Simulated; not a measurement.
Reactions of `CO[SiH](F)N=C=O`.

Computed with an electronic-structure code on PBE0-D4/def2-TZVP structures; ΔE is electronic, products minus reactants. CBS: MP2 limit from def2 TZ/QZ plus the TZ coupled-cluster correction, frozen cores. This one scheme is used for every species. Functionals use def2-TZVPP. For Ge, Se outer-core shells are correlated without core-valence functions, which leaves a few kJ/mol of doubt a bond. Scalar relativity is left out up to krypton. One conformer a species, not always the lowest.

| reaction | ωB97M-V (kJ/mol) | ωB97X-V (kJ/mol) | CCSD(T)/CBS(def2) (kJ/mol) |
| --- | --- | --- | --- |
| `CO[SiH](F)N=C=O` + H₂ → `O=C=N[SiH2]F` + CH₃OH | 106 | 103 | 105 |
| `CO[SiH](F)N=C=O` → `CO[Si]F` + `N=C=O` | 233 | 250 | 246 |
| `CO[SiH](F)N=C=O` + CH₄ → `C[SiH](F)N=C=O` + CH₃OH | 115 | 115 | 116 |
| `CO[SiH](F)N=C=O` + `C[SeH]` → `CO[SiH](F)[Se]C` + `N=C=O` | 49 | 50 | 47 |
| `CO[SiH](F)N=C=O` + `[CH3][ZnH]` → `C[SiH](F)N=C=O` + `C[O][ZnH]` | 56 | 52 | 53 |
| `CO[SiH](F)N=C=O` + `[SH][Ge][Cl]` → `O=C=N[SiH](F)Cl` + `C[O][Ge][SH]` | 58 | 56 | 57 |
| `CO[SiH](F)N=C=O` + SiH₄ → `CO[SiH](F)[SiH3]` + `N=C=O` | 126 | 120 | 123 |
| `CO[SiH](F)N=C=O` → `O=C=N[SiH2]F` + `C=O` | 231 | 231 | 230 |
| `CO[SiH](F)N=C=O` + HCl → `O=C=N[SiH](F)Cl` + CH₃OH | 18 | 18 | 19 |
| `CO[SiH](F)N=C=O` + `Cl[SiH2]S[Si](Cl)(Cl)Cl` → `CO[SiH](F)S[SiH2]Cl` + `O=C=N[Si](Cl)(Cl)Cl` | 9 | 8 | 10 |

Largest T1 diagnostic: 0.018, for `N=C=O`.

Wall times of runs on species here: PBE0-D4/def2-TZVP vibrational analysis (19 runs), 0.15 s to 2.8 min each. They ran on 2 to 4 threads of various AMD EPYC, Arm Neoverse and Intel Xeon processors (where recorded), plus one NVIDIA H100 GPU for one of the runs. Some shared hosts and GPUs; development build.
